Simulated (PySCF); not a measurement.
BH₅N, SMILES B[NH3+], charge +1. Heavy atoms are numbered as in [BH2:1][NH3+:2]. Hydrogens are named by the atom that carries them.

The structure is a stationary point at PBE0-D3(BJ)/def2-TZVP. The isomer is the one that the SMILES or the coordinates give; other isomers of the formula were not compared.

The numbers are results of ωB97X/def2-TZVPD (PySCF), not measurements.

Mulliken values depend strongly on the basis, most of all with diffuse functions as here. ESP charges are fitted to the potential on shells at 1.4 to 2.0 van der Waals radii. Atomic charges (e), one atom of each kind:

```
atom        IAO  Mulliken  ESP fit  meta-Löwdin
--------  -----  --------  -------  -----------
B1 (BH2)   0.26      0.13     0.62         0.22
N2 (NH3)  -0.47     -0.47    -0.62        -0.31
H on B1    0.07      0.10    -0.08         0.07
H on N2    0.36      0.38     0.39         0.33
```
